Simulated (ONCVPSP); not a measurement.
What one change does to a pseudopotential (astatine, ONCV)

```
Element                 : astatine (At)
Generator               : ONCVPSP 4.0.1
Type                    : optimised norm-conserving Vanderbilt (ONCV)
Functional              : PBE
Relativity              : scalar-relativistic
Frozen core             : [Xe] 4f14 5d10
Valence charge          : 7
Reference configuration : 6s2 6p4.5 (charge +0.5)
Partial waves           : 6s: rc 1.85 bohr, ncon 4, nbas 7, qcut 2.8 1/bohr, 1 projector; 6p: rc 1.65 bohr, ncon 3, nbas 6, qcut 4.2 1/bohr, 2 projectors, debl 2.9 Ha
Local potential         : polynomial inside 1.35 bohr (lpopt 5, dvloc0 2 Ha)
Core correction         : polynomial model core, fcfact 0.65
```

Change: p: nbas 7.

Cutoffs: the cutoffs (Ha) at which the residual kinetic energy of the hardest occupied pseudo-wave falls to 1 and 0.1 mHa per electron; they do not see the model core or the augmentation charge, which bear on the density cutoff. Errors are all-electron minus pseudo energies relative to the spin-unpolarised reference configuration.

Q: How do hardness, ghosts and transferability respond?

A: The potential gets harder (37 Ha and 70 Ha → 39 Ha and 86 Ha); the bound ghosts move from p, s to s; the lowest positive-energy flag moves from p at 13.5 eV to p at 63.3 eV; the errors of the 4 common tests hardly move; the range in which the p phases agree widens (upper end 0.1 → 2.3).

```csv
quantity,base,changed
"cutoff, loose",37 Ha,39 Ha
"cutoff, tight",70 Ha,86 Ha
loose cutoff by channel,"s 31 Ha, p 37 Ha","s 31 Ha, p 39 Ha"
bound ghosts,"s, p",s
GHOST(+) flags under 300 eV,p at 13.5 eV,p at 63.3 eV
"error for 6s2 6p5, meV [ΔE -4.27 eV]",+3.1,+3.2
"error for 6s2 6p4, meV [ΔE 6.22 eV]",-5.9,-6.7
"error for 6s2 6p3, meV [ΔE 24.92 eV]",-36,-41
"error for 6s1 6p6, meV [ΔE 8.60 eV]",-16,-17
s: phases at 1.88 bohr within 0.05 rad from the reference energy up to (Ha; the scan ends near 5),1.8,1.8
p: phases at 1.67 bohr within 0.05 rad from the reference energy up to (Ha; the scan ends near 5),0.1,2.3
"rms error of d²Exc/dni dnj with the model core, mHa",0.12,0.13
```

 A true bound ghost makes a file unfit for plane-wave use even where its test errors are small: the radial tests pick states by their node count and pass the ghost by.

Cost: of two timed runs behind this, the shorter took 2.3 s of wall time and the longer 2.5 s, on one thread (processor not recorded).
